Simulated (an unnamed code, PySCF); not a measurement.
Pulling on the Ga1–H2 bond in GaH5O (SMILES O.[GaH3]) (multiplicity 1 held, fragments rigid). Energies count from the point at 1.574 Å.
Geometry at that point (charge 0, multiplicity 1):
```xyz
7

Ga    -0.4504     0.2318    -0.0715
H     -0.6544     0.7089     1.4149
H      0.1412     1.2627    -1.1159
H     -1.2240    -1.0251    -0.6195
O      1.4673    -0.8353     0.3011
H      2.1412    -0.2330     0.6400
H      1.8183    -1.2161    -0.5134
```

Restricted levels (R-, RO-) in cc, def2 and unpolarised 6-31G sets keep to the state of the molecule at rest. U- levels take the lowest unrestricted solution at each point, which mixes spins at long bonds. Curves can end on different states.

Rows in LANL2DZ carry no dispersion term and start afresh at each structure. LANL2DZ brings its own core potentials from Na on.

Run with the unnamed code (Gaussian orbitals); PySCF for LANL2DZ rows.

**Question.** One of these levels gives 497.6 kJ/mol for the energy at R = 5.038 Å. Name it.
A. U-HF/LANL2DZ
B. U-B3LYP/cc-pVTZ
C. R-B3LYP/LANL2DZ
D. R-PBE/cc-pVTZ

**Answer.** C, R-B3LYP/LANL2DZ. The others give 277.8 (U-HF/LANL2DZ), 429.6 (R-PBE/cc-pVTZ), 358.4 (U-B3LYP/cc-pVTZ)

Doubts at one or more of the structures used: a spin-contaminated determinant (U-HF/LANL2DZ, U-B3LYP/cc-pVTZ); a restricted determinant that unrestricted orbitals would lower (R-PBE/cc-pVTZ).

The unnamed code is a program for electronic structure.
